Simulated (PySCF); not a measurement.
# $^{17}$O chemical shifts

- coordinates at the GFN2-xTB level
- σ from GIAO-PBE0/pcSseg-1
- run in PySCF 2.14
- no solvent model, averaged over atoms made equivalent by symmetry, fast rotation or ring inversion, relativity neglected, one computed conformer

Shieldings were converted by a linear fit to measured shifts: $^{17}$O (scatter 10.7 ppm rms, 12.2 ppm with the 3 outliers that the fit left out vs liquid water, solution or neat liquid). A few per cent of atoms miss by over 2 rms, more outside the fitted compound classes.

Problem. Give the $^{17}$O shifts of `C/N=C/CC[Si@@H](N)O[SiH3]`, `CC(=O)N[SiH2]CN(C)[SiH3]`, `O=[S@@]1CCC[C@H](F)C1`, `C=C/C=C(\C)C(=O)F`.

Solution. 
```csv
compound,environment,δ (ppm)
C/N=C/CC[Si@@H](N)O[SiH3],oxygen bonded to 2 Si,-13.6
CC(=O)N[SiH2]CN(C)[SiH3],amide-type carbonyl oxygen,371.3
O=[S@@]1CCC[C@H](F)C1,S=O oxygen,17.6
C=C/C=C(\C)C(=O)F,carbonyl oxygen,363.1
```

Problem. Match the shifts 572.8, 385.2, 234.7, 56.6, -14.6, -51.5 ppm to `[SiH3]Nc1coc([SiH3])c1`, `C#C[Si@@H]1[SiH2][SiH2]C[Si@H]1O`, `C=C(C=O)[SiH]1[SiH2][SiH2][SiH2]1`, `C=C/C(=C/C)C(=O)F`, `C=CC1=CCO[C@@H]1F`, `C#C[Si@H]1[SiH2][Si@@H](OC)[SiH2]1`.

Solution. 572.8: C=C(C=O)[SiH]1[SiH2][SiH2][SiH2]1 (aldehyde oxygen); 385.2: C=C/C(=C/C)C(=O)F (carbonyl oxygen); 234.7: [SiH3]Nc1coc([SiH3])c1 (aromatic ring oxygen); 56.6: C=CC1=CCO[C@@H]1F (ether oxygen); -14.6: C#C[Si@@H]1[SiH2][SiH2]C[Si@H]1O (oxygen bonded to Si, H); -51.5: C#C[Si@H]1[SiH2][Si@@H](OC)[SiH2]1 (oxygen bonded to C, Si).

In solution the two oxygens of a carboxylic acid give one averaged line by proton exchange, and hydrogen bonding shields acid and N–H amide carbonyl oxygens by tens of ppm; neither is in these numbers.

Cost: 10 timed runs behind this (PBE0/pcSseg-1 NMR shielding; inputs of 15 to 23 atoms) needed 21 s to 2.4 min of wall time each (median 63 s), on one thread of various Arm Neoverse and Intel Xeon processors (where recorded). Some hosts were shared with other jobs.
